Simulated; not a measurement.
Species: Cu. Configuration: [Ar] 3d10 4s1. Method: non-relativistic Kohn-Sham, PBE, spin-polarised, spherical densities, point nucleus; open shells are filled with parallel spins first; computed with a radial shooting solver on a logarithmic mesh with Libxc functionals.

Normalised radial functions P(r) = r R(r), r in bohr:

```
   r/bohr * 4s down (the largest magnitude, 0.591, reaches the edge; | marks zero)
  0.00596                             | *
 0.009035                             | *
   0.0137                             |  *
  0.02076                             |   *
  0.03122                             |   *
  0.04733                             |  *
  0.07174                             *
   0.1088                        *    |
   0.1635                      *      |
   0.2479                          *  |
   0.3758                             |      *
   0.5697                             |          *
   0.8567                             | *
    1.299              *              |
    1.969  *                          |
    2.984   *                         |
    4.488              *              |
    6.803                        *    |
    10.31                            *|
```

4s down (empty): eigenvalue -3.886 eV, 3 radial nodes at r = 0.0690, 0.285, 0.901 bohr, <r> = 2.99 bohr, 90 % of the charge inside 4.69 bohr.

The calculation behind this needed 0.18 s of wall time on one thread (processor not recorded).
